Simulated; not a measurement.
Results of a calculation; reference values are marked as such.
Question: The table gives one normalised radial function P(r) = r R(r) (large component) of Po36+ in [Kr] 4d10 4f2 (r in bohr). Code: a radial shooting solver on a logarithmic mesh with Libxc functionals. Model: Dirac Kohn-Sham, PBEsol, spin-unpolarised, spherical densities, point nucleus; open shells are shared between the two j in proportion to 2j + 1.

r	P
0.001237	0.0419
0.001572	0.0534
0.001999	0.0686
0.002541	0.0889
0.003256	0.1171
0.00414	0.1536
0.005263	0.2022
0.00669	0.2659
0.008505	0.3475
0.0109	0.4520
0.01385	0.5699
0.01761	0.6937
0.02239	0.8003
0.02869	0.8499
0.03648	0.7817
0.04637	0.5399
0.05895	0.0980
0.07494	-0.4851
0.09603	-1.0332
0.1221	-1.2034
0.1552	-0.7624
0.1973	0.2505
0.2528	1.4079
0.3214	1.9830
0.4086	1.7424
0.5194	1.0247
0.6603	0.3918
0.8461	0.0852
1.076	0.0103

Which n and l does it have? It may be an empty orbital.

Answer: n = 4, l = 1: the number of nodes gives n - l - 1 = 2, the rise at small r points to l (for j = l - 1/2 the large component starts as r^gamma with gamma = sqrt(l^2 - (Z/c)^2) = 0.79 and the r^(l+1) term takes over further out; the orbital of l - 1 with the same j starts with the same power, but with a larger coefficient, and does not steepen), and the extent must fit the shell. The curve is that of 4p1/2; the two j differ most near the nucleus, where j = l - 1/2 has the larger amplitude, and in heavy atoms j = l - 1/2 is also the more compact. 4p1/2: eigenvalue -2110.7 eV, 2 radial nodes at r = 0.0615, 0.187 bohr, <r> = 0.348 bohr, 90 % of the charge inside 0.500 bohr.

The calculation behind this took 0.16 s (wall time) on one thread (processor not recorded).
